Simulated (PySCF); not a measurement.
Al(H)2(F)(HNMe2) (C2H9AlFN), SMILES CNC.[F][AlH2] (of its parts, which are bonded in the computed structure), neutral, multiplicity 1. Atoms are numbered in the order given.

```xyz
14

Al     1.0297     0.6817     0.2804
H      2.0997    -0.1357     1.1367
H      1.3456     1.1865    -1.1992
F      0.0191     1.7036     1.1866
C      0.1469    -1.8364    -0.9712
N     -0.3663    -0.7863    -0.0726
C     -1.6379    -0.1923    -0.5335
H     -0.5900    -2.6434    -1.1174
H      0.3832    -1.3862    -1.9458
H      1.0706    -2.2562    -0.5485
H     -0.5203    -1.1989     0.8517
H     -2.4227    -0.9570    -0.6555
H     -1.4634     0.3017    -1.5004
H     -1.9512     0.5701     0.1909
```
Charge 0, spin multiplicity 1.

Geometry: B3LYP-D3(BJ)/def2-SVP. The structure was generated by enumeration; whether it is a known compound was not checked.

The numbers are results of PySCF with B3LYP/def2-TZVP, not measurements.

| Property | Result |
|---|---|
| total energy | -478.88223 hartree |
| highest occupied level | -7.34 eV |
| lowest empty level | -0.05 eV |
| orbital gap | 7.29 eV |
| dipole moment | 5.61 D |
| quadrupole, principal values (traceless, Buckingham form, about the centre of nuclear charge) | -2.56, -0.29, 2.86 D·Å |
| mean static polarisability | 60.2 bohr³ (8.92 Å³) |
| polarisability, principal values | 55.8, 60.2, 64.7 bohr³ |
